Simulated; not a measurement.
Compare A (`C[SiH2]C(F)S`) with its isomer B (`CC(F)S[SiH3]`).

Program: an electronic-structure code. Geometries: PBE0-D4/def2-TZVP. ΔE: electronic, gas phase. CBS: MP2 limit from def2 TZ/QZ plus the TZ coupled-cluster correction, frozen cores. Functionals use def2-TZVPP. B3LYP here is the variant with VWN-RPA as its local correlation; programs differ in this. Each species was taken in one conformer, which may not be the lowest.

(1) Which isomer does CCSD(T)/CBS put lower? Give the gap. (Best estimate.)

(2) Give E(B) − E(A) in kcal/mol with B3LYP, CCSD/def2-TZVPP, PBE-D4, HF/def2-TZVPP, B2PLYP, r2SCAN-D4, MP2/def2-TZVPP. (An estimate is asked.)

Largest T1 diagnostic: 0.012.

Results:

(1) The program gave: B, by 9.4 kcal/mol.

(2) Computed: B3LYP -8.8, CCSD/def2-TZVPP -9.4, PBE-D4 -8.6, HF/def2-TZVPP -11.6, B2PLYP -9.2, r2SCAN-D4 -9.2, MP2/def2-TZVPP -9.9. None reverses the order clearly.

From PBE to PBE0 (25 % exact exchange), in def2-TZVPP and without D4, E(B) − E(A) moves by −0.9 kcal/mol. In def2-TZVPP, CCSD(T) changes the Hartree–Fock value by +2.3 kcal/mol (the triples alone add +0.1 kcal/mol) and MP2 changes it by +1.8 kcal/mol.

Wall-clock times of runs on species here (12 atoms): PBE-D4/def2-TZVPP single point (2 runs), 1.7 to 3.5 s each; PBE0-D4/def2-TZVP vibrational analysis, 3.7 min. They ran on 4 threads of Arm Neoverse V1 or Intel Xeon Platinum 8559C (where recorded). Some hosts were shared, and the program was a development build.
